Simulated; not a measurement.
The numbers below are computed, except where a source is named.
Species: Cm. Configuration: [Rn] 5f7 6d1 7s2. Code: a radial shooting solver on a logarithmic mesh with Libxc functionals. Model: Dirac Kohn-Sham, LDA (Slater exchange, Perdew-Zunger correlation), spin-unpolarised, spherical densities, point nucleus; open shells fill j = l - 1/2 first.

Spin-orbit splittings of the eigenvalues, e(l+1/2) - e(l-1/2), with zeta = 2 splitting/(2l+1) and mean radii in bohr:

| shell | occ. | splitting (eV) | zeta (eV) | <r> j=l-1/2 | <r> j=l+1/2 |
|---|---|---|---|---|---|
| 2p | 6 | 4740 | 3160 | 0.04255 | 0.05335 |
| 3p | 6 | 1104 | 736.2 | 0.1292 | 0.1486 |
| 3d | 10 | 218.4 | 87.35 | 0.1278 | 0.1334 |
| 4p | 6 | 294.4 | 196.2 | 0.2962 | 0.3340 |
| 4d | 10 | 53.27 | 21.31 | 0.3289 | 0.3399 |
| 4f | 14 | 14.39 | 4.110 | 0.3251 | 0.3304 |
| 5p | 6 | 73.77 | 49.18 | 0.6346 | 0.7150 |
| 5d | 10 | 10.99 | 4.395 | 0.7899 | 0.8178 |
| 5f | 7 | 1.382 | 0.3949 | 1.224 | 1.268 |
| 6p | 6 | 11.89 | 7.926 | 1.504 | 1.765 |
| 6d | 1 | 0.5631 | 0.2253 | 3.056 | 3.335 |

Run time: the run behind this needed 0.31 s (wall time) on one thread of Arm Neoverse N1. The host was shared with other jobs.
